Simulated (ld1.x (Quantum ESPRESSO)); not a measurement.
**What one change does to a pseudopotential (Pu, TM semilocal)**

Pu (Z = 94), norm-conserving Troullier–Martins (semilocal form), made with ld1.x (Quantum ESPRESSO) 7.5 (LDA (PZ), scalar-relativistic). Core [Rn], reference 5f6 6d0 7s1.5 7p0.5. Waves: 7s (bound): rc 3.70 bohr; 7p (bound): rc 3.65 bohr; 6d (bound, empty): rc 3.15 bohr; 5f (bound): rc 1.30 bohr. Local part: the f channel. Core correction: none.

All-electron outer shells of the reference configuration (LDA (PZ), scalar-relativistic, ld1.x):

| shell | level (eV) | outermost node (bohr) | outermost maximum (bohr) |
| --- | --- | --- | --- |
| 6s | -50.06 | 0.75 | 1.29 |
| 6p | -23.34 | 0.85 | 1.56 |
| 7s | -4.56 | 1.69 | 3.38 |
| 5f | -2.91 | 0.42 | 0.99 |
| 6d | -2.09 | 1.03 | 2.45 |
| 7p | -1.43 | 2.18 | 5.05 |

Change: all radii scaled by about 1.34 (s 4.96, p 4.90, d 4.22, f 1.74 bohr).

Cutoffs: the cutoffs (Ry, on a coarse ladder) from which the occupation-weighted sum of valence levels, in a spherical-Bessel basis at the reference potential, stays within 10 and 1 mRy of its value at 400 Ry; they do not see the model core or the augmentation charge, which bear on the density cutoff. Errors are all-electron minus pseudo energies relative to the spin-unpolarised reference configuration.

Predict the effect on cutoff, ghosts and configuration errors.

The potential gets softer (140 Ry and 160 Ry → 100 Ry and 110 Ry); of the 9 tests that both files solve, the error grows in 4 and shrinks in 2 by more than 15 % and 0.3 meV (median size 137.3 → 67.5 meV); neither file shows a bound ghost at the reference potential, the only one tested. A larger radius leaves more room for a smooth pseudo-wave, so fewer plane waves are needed. A semilocal file is local in each channel, so a ghost entry of none says nothing of the separable form that plane-wave codes build from it.

```csv
quantity,base,changed
"cutoff, loose",140 Ry,100 Ry
"cutoff, tight",160 Ry,110 Ry
loose cutoff by channel (10 mRy a level),"s 6 Ry, p 6 Ry, f 110 Ry","s 6 Ry, p 6 Ry, f 80 Ry"
bound ghosts,none,none
"error for 5f6 6d0 7s2 7p0, meV [ΔE -1.53 eV]",+4.2,+1.0
"error for 5f6 6d0 7s1 7p0, meV [ΔE 5.05 eV]",+6.3,+9.6
"error for 5f6 6d0 7s0 7p0, meV [ΔE 17.03 eV]",+137,+67
"error for 5f6 6d1 7s1 7p0, meV [ΔE 1.06 eV]",+8.3,+24
"error for 5f5 6d0 7s0 7p0, meV [ΔE 38.93 eV]",-157,-523
"error for 5f6 6d0 7s1.5 7p0, meV [ΔE 1.11 eV]",-0.6,-0.3
"error for 5f4 6d0 7s0 7p0, meV [ΔE 74.83 eV]",-1897,-2594
"error for 5f6 6d0 7s1.5 7p0.5 (spin-polarised), meV [ΔE -4.29 eV]",+9165,+9173
"error for 5f6 6d0 7s2 7p0 (spin-polarised), meV [ΔE -5.58 eV]",+9026,+8978
```

Base: These tests converged, but a pseudo level misses the all-electron one widely, so the file describes the atom poorly there or has found another state: 5f4 6d0 7s0 7p0: empty 7p by 3.6 eV. Changed file: These tests converged, but a pseudo level misses the all-electron one widely, so the file describes the atom poorly there or has found another state: 5f4 6d0 7s0 7p0: empty 7s by 3.3 eV (a node warning on the way).

Timing: of two timed runs behind this, the shorter took 3.9 s of wall time and the longer 4.7 s, on one thread (processor not recorded).
